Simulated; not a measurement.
Calculated with an electronic-structure code (gas phase, PBE0-D4/def2-TZVP geometries, no zero-point term in ΔE). CBS: MP2 limit from def2 TZ/QZ plus the TZ coupled-cluster correction, frozen cores. Functionals use def2-TZVPP. B3LYP here is the variant with VWN-RPA as its local correlation; programs differ in this. Elements past krypton have def2 core potentials. For Sn outer-core shells are correlated without core-valence functions, which leaves a few kJ/mol of doubt a bond. One conformer a species, not always the lowest.

Consider the substitution at a C–Sn bond: `[CH3][Sn]([F])([F])[SiH3]` + `O[SiH](O)S` → `CO[SiH](O)S` + `[F][SnH]([F])[SiH3]`.

| level | ΔE (kcal/mol) |
| --- | --- |
| B2PLYP | 22.7 |
| B3LYP | 21.5 |
| CCSD/def2-TZVPP | 22.8 |
| CCSD/CBS(def2) | 23.9 |

(1) What does CCSD(T)/CBS give? (An estimate is asked.)

Largest T1 diagnostic among the species: 0.014.

## Answers

(1) The calculation gave: +24.4 kcal/mol. The listed levels differ from it by -1.7, -2.9, -1.6, -0.5 kcal/mol.

In def2-TZVPP, CCSD(T) changes the Hartree–Fock value by +4.4 kcal/mol (the triples alone add +0.5 kcal/mol) and MP2 changes it by +6.6 kcal/mol.

CCSD(T)/CBS has its own doubt, a few kJ/mol and more with outer-core shells, so smaller differences from it don't rank the levels.

Wall times of runs on species here (8 to 11 atoms): PBE0-D4/def2-TZVPP single point (4 runs), 2 to 5 s each; PBE0-D4/def2-TZVP vibrational analysis (2 runs), 83 s to 1.8 min each. They ran on 2 to 4 threads of various AMD EPYC, Arm Neoverse and Intel Xeon processors. The hosts were shared, and the program was a development build.
